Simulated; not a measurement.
Problem. These are the eigenvalues of the occupied orbitals of an atom or ion with whole-number occupations (hartree). Method: non-relativistic Kohn-Sham, PBEsol, spin-unpolarised, spherical densities, point nucleus; computed with a radial shooting solver on a logarithmic mesh with Libxc functionals.

orbital  eigenvalue
1s        -4761.054
2s        -846.4132
2p        -822.3685
3s        -221.8612
3p        -209.7559
3d        -187.1092
4s        -59.46995
4p        -53.63389
4d        -42.67930
4f        -27.30109
5s        -13.21137
5p        -10.77191
5d         -6.40105
6s         -1.79344
6p         -1.10509
5f         -1.09141
6d         -0.16017
7s         -0.14852

Which element is it, and in what charge state? The configuration may be excited.

Solution. Z = 104, rutherfordium, charge 0: Rf in [Rn] 5f14 6d2 7s2. The list shows which subshells hold electrons but not how many an open one holds; the 1s level, -4761.1 hartree, gives Z - s = 97.6 by -(Z - s)^2/2, which with screening narrows Z to a few neighbours, and the depths of the outer levels then fix element, charge and occupations together.

Timing: the run behind this needed 0.21 s on one thread (processor not recorded).
